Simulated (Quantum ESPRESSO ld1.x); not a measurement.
The run below uses ld1.x (Quantum ESPRESSO 7.5).

```
 &input
    zed=89.0,
    iswitch=1,
    rel=1,
    dft='PBE',
    config='[Rn] 6d1 7s2 7p0 7d0',
    verbosity='high',
    prefix='ld1',
    max_out_wfc=37,
    file_charge='ld1.rho',
 /
```

Command: `OMP_NUM_THREADS=1 ld1.x < ld1.in > ld1.out`

It prints (banner and zero overlaps left out):

```
     Program LD1 v.7.5 starts

     --------------------------- All-electron run ----------------------------

     scalar relativistic calculation

     atomic number is 89.00
     dft =PBE   lsd =0 sic =0 latt =0  beta=0.20 tr2=1.0E-14
     Exchange-correlation= PBE
                           (   1   4   3   4   0   0   0)
     mesh =2137 r(mesh) =  99.42103 a.u. xmin = -8.00 dx = 0.00800
     1 Ry =  13.60569312 eV, c = 137.03599908

     n l     nl                  e(Ry)          e(Ha)          e(eV)
     1 0     1S 1( 2.00)   -7873.520016488   -3936.760008244-107124.6971421
     2 0     2S 1( 2.00)   -1453.493573683    -726.746786842 -19775.7875198
     2 1     2P 1( 6.00)   -1219.926002163    -609.963001081 -16597.9388182
     3 0     3S 1( 2.00)    -362.454041001    -181.227020500  -4931.4384530
     3 1     3P 1( 6.00)    -297.076887926    -148.538443963  -4041.9369711
     4 0     4S 1( 2.00)     -90.062563457     -45.031281728  -1225.3636003
     4 1     4P 1( 6.00)     -68.690363779     -34.345181889   -934.5800101
     3 2     3D 1(10.00)    -237.622067539    -118.811033769  -3233.0129302
     5 0     5S 1( 2.00)     -19.314289775      -9.657144887   -262.7842996
     5 1     5P 1( 6.00)     -12.872047542      -6.436023771   -175.1331287
     4 2     4D 1(10.00)     -46.248700635     -23.124350317   -629.2456282
     6 0     6S 1( 2.00)      -2.983166407      -1.491583203    -40.5880467
     5 2     5D 1(10.00)      -5.889365382      -2.944682691    -80.1288981
     4 3     4F 1(14.00)     -22.105521135     -11.052760567   -300.7609369
     6 1     6P 1( 6.00)      -1.478886726      -0.739443363    -20.1212790
     6 2     6D 1( 1.00)      -0.165533463      -0.082766731     -2.2521975
     7 0     7S 1( 2.00)      -0.289949671      -0.144974835     -3.9449662
     7 1     7P 1( 0.00)      -0.087044417      -0.043522208     -1.1842996
     7 2     7D 1( 0.00)       0.000000000       0.000000000      0.0000000

     final scf error:  4.7E-15 reached in  31 iterations

     Etot =  -51407.760879 Ry,  -25703.880440 Ha, -699438.218666 eV

     Ekin =   59735.429757 Ry,   29867.714879 Ha,  812741.925849 eV
     Encl = -129524.678716 Ry,  -64762.339358 Ha,-1762273.030468 eV
     Eh   =   19271.074157 Ry,    9635.537078 Ha,  262196.321125 eV
     Exc  =    -889.586077 Ry,    -444.793039 Ha,  -12103.435173 eV
```

Run on one thread of a shared host, so times are rough (Intel(R) Xeon(R) Processor @ 2.60GHz): 0.75 s of CPU time, 0.78 s wall, 31 iterations on 2137 mesh points.
